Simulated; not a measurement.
Q: Calculated with a radial shooting solver on a logarithmic mesh with Libxc functionals: non-relativistic Kohn-Sham, PBE, spin-polarised, spherical densities, point nucleus; open shells are filled with parallel spins first (spin-orbit coupling, left out, can overturn this in heavy ions). Response by self-consistent Sternheimer equations with the Hartree and adiabatic LDA kernel. For heavy and open-shell atoms this level of theory can miss by tens of per cent. Rank Ti, Er, Cf, Bk+, B+ (NIST ground configurations) by static dipole polarisability, largest first.

A: Cf 239.9, Er 186.3, Bk+ 115.7, Ti 101.4, B+ 10.54 bohr^3.

Timing: 5 timed runs behind this needed 0.29 to 4.7 s of wall time each (median 3.5 s), on one thread (processor not recorded).
